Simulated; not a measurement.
Consider the ligand exchange at the Si–N bond: `C=C=N[SiH](F)F` + `BN` → `BN[SiH](F)F` + `C=C=N`.

Isolated molecules relaxed with PBE0-D4/def2-TZVP; ΔE leaves out vibrations. CCSD(T)/CBS is the MP2 limit (def2-TZVPP, def2-QZVPP) plus CCSD(T) − MP2 in def2-TZVPP, frozen cores. This one scheme is used for every species. Functionals use def2-TZVPP. One conformer a species, not always the lowest.

```csv
level,ΔE (eV)
PBE0-D4,0.16
PBE-QIDH,0.16
PBE,0.17
PBE0,0.16
RPA@PBE/def2-TZVPP,0.10
HF/def2-TZVPP,0.17
SCS-MP2/def2-TZVPP,0.15
HF/def2-QZVPP,0.18
```

Question: What does CCSD(T)/CBS give? (An estimate is asked.)

Answer: the program gave: +0.12 eV. The listed levels differ from it by 0.04, 0.04, 0.05, 0.04, -0.02, 0.05, 0.03, 0.06 eV.

Largest T1 diagnostic among the species: 0.015.

Leaving LDA and LC-ωPBE aside and taking each functional with its dispersion term where it has one, the values, not all of them listed here, spread over 0.04 eV, from ωB97X-V to BLYP-D4.

CCSD(T)/CBS has its own doubt, a few kJ/mol and more with outer-core shells, so smaller differences from it don't rank the levels.

Wall-clock times of runs on species here (6 to 9 atoms): BLYP-D4/def2-TZVPP single point (4 runs), 0.5 to 2.7 s each; CCSD(T)/def2-TZVPP single point (4 runs), 2.1 s to 2.9 min each. They ran on 2 to 4 threads of various Arm Neoverse and Intel Xeon processors (where recorded). Some hosts were shared with other jobs. The program was a development build.
